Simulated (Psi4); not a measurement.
Intended: C$_{4}$H$_{4}$S, charge +1, doublet, at a GFN2-xTB geometry (a state made from the parent by changing its charge; the spin is typed, not shown lowest), Psi4 with MN15/def2-SV(P).

The Psi4 input:
```
memory 2 GB

molecule {
1 4
C 
C  1 1.412830
C  2 1.353149 1 112.356380
S  3 1.802820 2 111.209875 1 -0.000001
C  1 1.406863 2 112.642474 3 0.000000
H  1 1.078756 5 123.187279 4 -180.000000
H  2 1.077038 3 124.171521 4 -180.000000
H  3 1.075150 2 129.145585 7 0.000001
H  5 1.076719 1 125.111755 6 -0.000000
}

set {
  basis def2-sv(p)
  reference uks
}

energy('mn15')
print_variables()
```

Output, abridged:

```
   => Loading Basis Set <=

    Name: DEF2-SV(P)
    Role: ORBITAL
    Keyword: BASIS

         ---------------------------------------------------------
                                   SCF
               by Justin Turney, Rob Parrish, Andy Simmonett
                          and Daniel G. A. Smith
                              UKS Reference
         ---------------------------------------------------------

  ==> Geometry <==

    Molecular point group: c1
    Full point group: C1

    Geometry (in Angstrom), charge = 1, multiplicity = 4:

       Center              X                  Y                   Z               Mass
    ------------   -----------------  -----------------  -----------------  -----------------
         C            0.000000010569     1.329074552097    -0.669421536054    12.000000000000
         C            0.000000010569     1.329074552097     0.743408463946    12.000000000000
         C            0.000000010569     0.077633806806     1.258100874250    12.000000000000
         S           -0.000000018765    -1.164856964057    -0.048182646552    31.972071174400
         C            0.000000010569     0.030645403780    -1.211035095310    12.000000000000
         H            0.000000027838     2.221607434357    -1.275308952677     1.007825032230
         H            0.000000026121     2.227490643023     1.337428144605     1.007825032230
         H            0.000000010569    -0.232924802657     2.287421462108     1.007825032230
         H            0.000000027417    -0.201835610875    -2.262356351057     1.007825032230

  Running in c1 symmetry.

  Rotational constants: A =      0.27133  B =      0.17496  C =      0.10637 [cm^-1]
  Rotational constants: A =   8134.31145  B =   5245.13246  C =   3188.88747 [MHz]
  Nuclear repulsion =  201.624634281530092

  Charge       = 1
  Multiplicity = 4
  Electrons    = 43
  Nalpha       = 23
  Nbeta        = 20

  ==> Algorithm <==

  SCF Algorithm Type is DF.
  DIIS enabled.
  MOM disabled.
  Fractional occupation disabled.
  Guess Type is SAD.
  Energy threshold   = 1.00e-06
  Density threshold  = 1.00e-06
  Integral threshold = 1.00e-12

  ==> Primary Basis <==

  Basis Set: DEF2-SV(P)
    Blend: DEF2-SV(P)
    Number of shells: 40
    Number of basis functions: 82
    Number of Cartesian functions: 87
    Spherical Harmonics?: true
    Max angular momentum: 2

  ==> DFT Potential <==

   => LibXC <=

    Version 7.1.2
[...]
      Ntotal   =   43.0000017517 ; deviation = 1.752e-06

   @Spin Contamination Metric:   5.815277527E-03
   @S^2 Expected:                3.750000000E+00
   @S^2 Observed:                3.755815278E+00
   @S   Expected:                1.500000000E+00
   @S   Observed:                1.500000000E+00

    Orbital Energies [Eh]
    ---------------------

    Alpha Occupied:

[...]
    Alpha Virtual:

[...]
    Beta Occupied:

[...]
    Beta Virtual:

[...]
    Final Occupation by Irrep:
              A
    DOCC [    20 ]
    SOCC [     3 ]
    NA   [    23 ]
    NB   [    20 ]

  @DF-UKS Final Energy:  -551.91721645688676

   => Energetics <=

    Nuclear Repulsion Energy =            201.6246342815300920
    One-Electron Energy =               -1145.7386006749115950
    Two-Electron Energy =                 419.7685489384771245
    DFT Exchange-Correlation Energy =     -27.5717990019824200
    Empirical Dispersion Energy =           0.0000000000000000
    VV10 Nonlocal Energy =                  0.0000000000000000
    Total Energy =                       -551.9172164568867629

  UHF NO Occupations:
  HONO-2 :   21  A 1.0000000
  HONO-1 :   22  A 1.0000000
  HONO-0 :   23  A 1.0000000
  LUNO+0 :   24  A 0.0009040
  LUNO+1 :   25  A 0.0005654
  LUNO+2 :   26  A 0.0004831
  LUNO+3 :   27  A 0.0002308

Computation Completed

Properties will be evaluated at   0.000000,   0.000000,   0.000000 [a0]

Properties computed using the SCF density matrix

 Multipole Moments:

 ------------------------------------------------------------------------------------
     Multipole            Electronic (a.u.)      Nuclear  (a.u.)        Total (a.u.)
 ------------------------------------------------------------------------------------

 L = 1.  Multiply by 2.5417464519 to convert [e a0] to [Debye]
 Dipole X            :         -0.0000001            0.0000001            0.0000000
 Dipole Y            :         -2.9556235            3.7325797            0.7769562
 Dipole Z            :          0.0147218            0.0804611            0.0951829
 Magnitude           :                                                    0.7827648

 ------------------------------------------------------------------------------------

  Variable Map:
  ----------------------------------------------------------------------------
[...]
  Array Variable Map:
  ----------------------------------------------------------------------------
[...]
[...]
```

Task: Why isn't this the intended calculation, and what should change?

Result: The multiplicity was typed as 4. The run ends without an error, but with the wrong result: -551.91722 Eh against -552.07572 Eh for the correct input (99.5 kcal/mol). Signs: <S^2> 3.76 in place of 0.76. Mend: 1 2.
```diff
 molecule {
-1 4
+1 2
 C
```
